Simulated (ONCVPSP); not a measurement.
Pseudopotential generation for Pa (Z = 91): ONCV, PBE, scalar-relativistic.

```
Element                 : protactinium
Generator               : ONCVPSP 4.0.1
Type                    : optimised norm-conserving Vanderbilt (ONCV)
Functional              : PBE
Relativity              : scalar-relativistic
Frozen core             : [Xe] 4f14 5d10
Valence charge          : 13
Reference configuration : 5f2 6s2 6p6 6d1 7s1.5 7p0.5
Partial waves           : 6s+7s: rc 2.35 bohr, ncon 3, nbas 7, qcut 5.1 1/bohr, 2 projectors; 6p+7p: rc 2.85 bohr, ncon 3, nbas 8, qcut 4.1 1/bohr, 2 projectors; 6d: rc 2.60 bohr, ncon 4, nbas 7, qcut 3.5 1/bohr, 2 projectors, debl 2.4 Ha; 5f: rc 1.85 bohr, ncon 4, nbas 9, qcut 9.4 1/bohr, 3 projectors, debl 2.1 Ha
Local potential         : polynomial inside 1.55 bohr (lpopt 5, dvloc0 -1 Ha)
Core correction         : Teter function, fcfact 5, rcfact 1.3
```

Poles of the logarithmic derivatives, all-electron (AE) and pseudo (PS). Narrow ghost or core levels that the grid stepped over were put in at their known energies. s: poles at -1.5, 3.5 (AE) and -1.5, -1.3, 3.4 (PS) Ha. p: poles at -0.7, 2.5 (AE) and -0.7, 1.3, 2.7 (PS) Ha. d: poles at 0.9 (AE) and 0.9, 4.2 (PS) Ha. f: poles at 0.5 (AE) and 0.5 (PS) Ha. Test radii: s 2.39, p 2.89, d 2.64, f 1.88 bohr.

- Cutoffs needed: 33 Ha and 38 Ha (the cutoffs (Ha) at which the residual kinetic energy of the hardest occupied pseudo-wave falls to 1 and 0.1 mHa per electron)
- Ghost test: ghosts flagged at negative energy: s at -35.0 eV; GHOST(+) flagged for p at 34.6 eV, d at 118.6 eV; a true bound ghost makes a file unfit for plane-wave use
- Largest excitation error: -8.6 meV (all-electron minus pseudo) for 5f2 6s2 6p6 6d1 7s0 7p0, out of 4 test configurations
- rms error of d²Exc/dni dnj: 4.49 mHa without and 1.30 mHa with the model core

Time and hardware: the ONCVPSP run behind this took 7.5 s of wall time on one thread (processor not recorded).
